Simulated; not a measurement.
Program: an electronic-structure code.

The input (input.yaml):

```yaml
crystal:
  periodic: [false, false, false]
  atoms:
    - { symbol: "N", position_ang: [0.98827, -1.972978, -0.641819] }
    - { symbol: Sn, position_ang: [0.640713, -0.198902, 0.24558] }
    - { symbol: Cl, position_ang: [2.52187, 0.201898, 1.602084] }
    - { symbol: O, position_ang: [-1.177602, 0.396976, 0.909501] }
    - { symbol: C, position_ang: [-1.222787, 1.454281, -0.040159] }
    - { symbol: O, position_ang: [-0.058113, 1.343929, -0.849869] }
    - { symbol: H, position_ang: [1.615042, -2.585012, -0.119876] }
    - { symbol: H, position_ang: [0.144557, -2.480803, -0.907575] }
    - { symbol: H, position_ang: [-2.128801, 1.354745, -0.671699] }
    - { symbol: H, position_ang: [-1.24015, 2.434767, 0.47683] }
basis:
  gaussian: { orbitals: def2-SVP }
hamiltonian:
  xc: b3lyp
neb:
  order_check: false
  images: 8
  f_tol: 0.03
  max_iterations: 8
  climbing: false
  final_atoms:
    - { symbol: "N", position_ang: [1.07971073, -2.15952996, -0.39484803] }
    - { symbol: Sn, position_ang: [1.80368521, -0.38301806, -1.10264869] }
    - { symbol: Cl, position_ang: [1.78314781, 0.62614592, 1.16545256] }
    - { symbol: O, position_ang: [-1.88729206, 0.86625211, 0.59559486] }
    - { symbol: C, position_ang: [-0.97802348, 1.43805577, -0.19125896] }
    - { symbol: O, position_ang: [-0.59411912, 0.91911686, -1.2099305] }
    - { symbol: H, position_ang: [0.73212196, -2.25522051, 0.55732065] }
    - { symbol: H, position_ang: [0.7556025, -2.92059724, -0.98672394] }
    - { symbol: H, position_ang: [-0.59678361, 2.4185072, 0.17406409] }
    - { symbol: H, position_ang: [-2.01505094, 1.39918892, 1.39597595] }
  initial_path:
    images:
      - { positions_ang: [[0.98827, -1.972978, -0.641819], [0.640713, -0.198902, 0.24558], [2.52187, 0.201898, 1.602084], [-1.177602, 0.396976, 0.909501], [-1.222787, 1.454281, -0.040159], [-0.058113, 1.343929, -0.849869], [1.615042, -2.585012, -0.119876], [0.144557, -2.480803, -0.907575], [-2.128801, 1.354745, -0.671699], [-1.24015, 2.434767, 0.47683]] }
      - { positions_ang: [[0.97595094, -1.97528019, -0.63194283], [0.68328377, -0.16680252, 0.23869477], [2.54045653, 0.29970303, 1.59034271], [-1.10705459, 0.41819404, 0.8933033], [-1.19286839, 1.44252633, -0.08400714], [-0.02206557, 1.34028328, -0.87836038], [1.45580587, -2.59107728, -0.05166976], [0.11815402, -2.3841556, -0.95830723], [-2.09113432, 1.30952509, -0.70147878], [-1.27752926, 2.25598481, 0.58642336]] }
      - { positions_ang: [[0.96363189, -1.97758238, -0.62206667], [0.72585453, -0.13470303, 0.23180954], [2.55904306, 0.39750806, 1.57860142], [-1.03650718, 0.43941208, 0.87710559], [-1.16294978, 1.43077166, -0.12785528], [0.01398186, 1.33663756, -0.90685177], [1.29656975, -2.59714256, 0.01653648], [0.09175103, -2.28750819, -1.00903946], [-2.05346763, 1.26430518, -0.73125856], [-1.31490852, 2.07720262, 0.69601673]] }
      - { positions_ang: [[0.95131283, -1.97988457, -0.6121905], [0.7684253, -0.10260355, 0.2249243], [2.57762959, 0.49531309, 1.56686012], [-0.96595978, 0.46063012, 0.86090789], [-1.13303117, 1.419017, -0.17170343], [0.05002928, 1.33299183, -0.93534315], [1.13733362, -2.60320784, 0.08474272], [0.06534805, -2.19086079, -1.0597717], [-2.01580095, 1.21908528, -0.76103834], [-1.35228777, 1.89842043, 0.80561009]] }
      - { positions_ang: [[0.93899377, -1.98218676, -0.60231434], [0.81099607, -0.07050406, 0.21803907], [2.59621612, 0.59311812, 1.55511883], [-0.89541237, 0.48184816, 0.84471018], [-1.10311256, 1.40726233, -0.21555157], [0.08607671, 1.32934611, -0.96383454], [0.97809749, -2.60927311, 0.15294895], [0.03894506, -2.09421338, -1.11050393], [-1.97813426, 1.17386537, -0.79081813], [-1.38966703, 1.71963824, 0.91520346]] }
      - { positions_ang: [[0.94915385, -2.00291476, -0.57487312], [0.9402152, -0.0909614, 0.06823589], [2.51413587, 0.64025677, 1.50660423], [-0.97426682, 0.53398995, 0.80983172], [-1.07591661, 1.40545952, -0.23234045], [0.02652048, 1.28214476, -1.00384137], [0.87999526, -2.57262961, 0.22819303], [0.10683901, -2.14307941, -1.11929825], [-1.80791011, 1.29206117, -0.69684445], [-1.47576713, 1.604574, 1.01733078]] }
      - { positions_ang: [[0.98179307, -2.04206856, -0.52986685], [1.1560827, -0.16397557, -0.22448526], [2.33138886, 0.63672906, 1.42131631], [-1.20252313, 0.61705549, 0.75627251], [-1.05144333, 1.41360858, -0.22207008], [-0.12863942, 1.19138779, -1.05536365], [0.84302694, -2.49327734, 0.31047493], [0.26902988, -2.33745887, -1.08615467], [-1.50512848, 1.57367268, -0.47911732], [-1.61058808, 1.55322773, 1.11199208]] }
      - { positions_ang: [[1.01443229, -2.08122236, -0.48486057], [1.37195021, -0.23698973, -0.5172064], [2.14864184, 0.63320134, 1.33602839], [-1.43077944, 0.70012103, 0.70271329], [-1.02697005, 1.42175765, -0.2117997], [-0.28379932, 1.10063081, -1.10688593], [0.80605861, -2.41392506, 0.39275684], [0.43122075, -2.53183832, -1.0530111], [-1.20234686, 1.85528419, -0.26139018], [-1.74540904, 1.50188146, 1.20665337]] }
      - { positions_ang: [[1.04707151, -2.12037616, -0.4398543], [1.58781771, -0.3100039, -0.80992755], [1.96589483, 0.62967363, 1.25074047], [-1.65903575, 0.78318657, 0.64915408], [-1.00249677, 1.42990671, -0.20152933], [-0.43895922, 1.00987383, -1.15840822], [0.76909029, -2.33457279, 0.47503875], [0.59341162, -2.72621778, -1.01986752], [-0.89956523, 2.13689569, -0.04366305], [-1.88022999, 1.45053519, 1.30131466]] }
      - { positions_ang: [[1.07971073, -2.15952996, -0.39484803], [1.80368521, -0.38301806, -1.10264869], [1.78314781, 0.62614592, 1.16545256], [-1.88729206, 0.86625211, 0.59559486], [-0.97802348, 1.43805577, -0.19125896], [-0.59411912, 0.91911686, -1.2099305], [0.73212196, -2.25522051, 0.55732065], [0.7556025, -2.92059724, -0.98672394], [-0.59678361, 2.4185072, 0.17406409], [-2.01505094, 1.39918892, 1.39597595]] }
  n_images: 5
```

Run as:

```bash
$ dft run input.yaml --threads 2 --pin off --max-ram 3072MiB --backend cpu --events-out ev --progress --plain --runs-dir out
```

Q: Does this input run?

A: The program refused the input.

```
Error: YAML parse error: error: line 47 column 3: unknown field `n_images`, expected one of images, spring, climbing, order_check, relax_end_points, f_tol, exx_force_gate, max_iterations, max_displacement, density_extrapolation, optimiser, initial_path, freeze_fraction, magnetization_jump, magnetization_bend, levels_near_fermi, parallel_images, constraints, final_atoms
  --> <input>:47:3
   |
45 |       - { positions_ang: [[1.04707151, -2.12037616, -0.4398543], [1…
46 |       - { positions_ang: [[1.07971073, -2.15952996, -0.39484803], […
47 |   n_images: 5
   |   ^ unknown field `n_images`, expected one of images, spring, climbing, order_check, relax_end_points, f_tol, exx_force_gate, max_iterations, max_displacement, density_extrapolation, optimiser, initial_path, freeze_fraction, magnetization_jump, magnetization_bend, levels_near_fermi, parallel_images, constraints, final_atoms
```

The B3LYP/def2-SVP path search behind this (10 atoms in its input) lasted 0.03 s of wall time on 2 threads of Intel Xeon Platinum 8375C (Ice Lake). The host was shared, and the program was a development build.
